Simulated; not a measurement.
Br2+, configuration [Ar] 3d10 4s2 4p3 (the NIST ground configuration). Calculated with a radial shooting solver on a logarithmic mesh with Libxc functionals: scalar-relativistic Kohn-Sham, LDA (Slater exchange, Perdew-Wang correlation), spin-unpolarised, spherical densities, point nucleus.

Local quantities along the radius. ELF = 1/(1 + alpha^2) is the electron localisation function; alpha = (tau - tau_W)/tau_unif compares the Pauli kinetic energy density with that of the uniform gas; 4 pi r^2 rho is in e/bohr; -r V(r) is the screened charge that the Kohn-Sham potential presents (atomic units); r v_xc is r times the local exchange-correlation potential (hartree bohr). tau is taken from the large components.

| r (bohr) | ELF | alpha | 4 pi r^2 rho | -r V(r) | r v_xc |
|---|---|---|---|---|---|
| 0.002542 | 1.000 | 0.01995 | 2.395 | 34.62 | -0.07780 |
| 0.003391 | 1.000 | 0.02110 | 3.939 | 34.50 | -0.1011 |
| 0.004522 | 0.999 | 0.02313 | 6.351 | 34.33 | -0.1305 |
| 0.006032 | 0.999 | 0.02648 | 9.973 | 34.10 | -0.1670 |
| 0.008045 | 0.999 | 0.03202 | 15.12 | 33.80 | -0.2113 |
| 0.01073 | 0.998 | 0.04150 | 21.89 | 33.41 | -0.2632 |
| 0.01431 | 0.997 | 0.05887 | 29.80 | 32.89 | -0.3212 |
| 0.01909 | 0.991 | 0.09369 | 37.44 | 32.23 | -0.3819 |
| 0.02546 | 0.971 | 0.1717 | 42.52 | 31.39 | -0.4390 |
| 0.03395 | 0.882 | 0.3650 | 42.90 | 30.35 | -0.4854 |
| 0.04529 | 0.591 | 0.8311 | 39.03 | 29.07 | -0.5189 |
| 0.0604 | 0.316 | 1.473 | 35.66 | 27.52 | -0.5556 |
| 0.08056 | 0.372 | 1.300 | 38.92 | 25.68 | -0.6310 |
| 0.1075 | 0.659 | 0.7193 | 47.85 | 23.56 | -0.7454 |
| 0.1422 | 0.788 | 0.5180 | 51.26 | 21.24 | -0.8395 |
| 0.1896 | 0.640 | 0.7492 | 41.57 | 18.63 | -0.8659 |
| 0.2529 | 0.273 | 1.630 | 29.51 | 15.86 | -0.8561 |
| 0.3373 | 0.402 | 1.219 | 30.18 | 13.02 | -0.9542 |
| 0.4499 | 0.732 | 0.6045 | 34.97 | 10.25 | -1.108 |
| 0.6001 | 0.757 | 0.5667 | 27.71 | 7.836 | -1.138 |
| 0.8003 | 0.492 | 1.017 | 14.01 | 6.006 | -1.016 |
| 1.067 | 0.202 | 1.989 | 6.316 | 4.692 | -0.8776 |
| 1.424 | 0.468 | 1.066 | 4.331 | 3.804 | -0.8689 |
| 1.899 | 0.760 | 0.5614 | 2.862 | 3.205 | -0.8530 |
| 2.533 | 0.614 | 0.7931 | 1.126 | 2.801 | -0.7175 |
| 3.378 | 0.179 | 2.141 | 0.2207 | 2.504 | -0.4929 |
| 4.505 | 0.010 | 10.08 | 0.01818 | 2.263 | -0.2626 |
| 6.009 | 0.000 | 94.01 | 0.0004948 | 2.098 | -0.09834 |

On this mesh the ELF has minima near r = 0.070, 0.29, 1.1 bohr, which separate the shells, and maxima near 0.0017 (1.00), 0.14 (0.79), 0.52 (0.78), 1.9 (0.76).

The calculation behind this took 0.14 s of wall time on one thread of Arm Neoverse N1. The host was shared with other jobs.
